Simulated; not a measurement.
A geometry relaxed with B3LYP-D3(BJ)/def2-SVP, charge 0, multiplicity 1:

```xyz
20

C      3.2473     1.6797     0.3145
C      0.8497    -1.0385     0.4974
H     -4.1993     0.0421    -1.0308
H      3.6171     1.6692     1.3558
H     -0.1492     1.3863    -0.3920
C     -0.8923     0.5916    -0.3637
H      3.1069     2.7216    -0.0019
C     -1.4948    -1.7032     0.0988
H     -1.2183    -2.7067     0.4338
C      1.9544    -0.2684     0.5528
H     -3.5503    -2.2454    -0.2628
C     -2.2064     0.8466    -0.7545
C     -3.1716    -0.1651    -0.7229
C     -2.8073    -1.4444    -0.2930
H      4.0034     1.2068    -0.3379
H      1.0006    -2.0724     0.8184
O      1.9944     1.0377     0.2040
H     -2.4812     1.8505    -1.0887
C     -0.5080    -0.6953     0.0730
H      2.9049    -0.6927     0.8998
```

Write the SMILES of this molecule.

`CO/C=C\c1ccccc1`
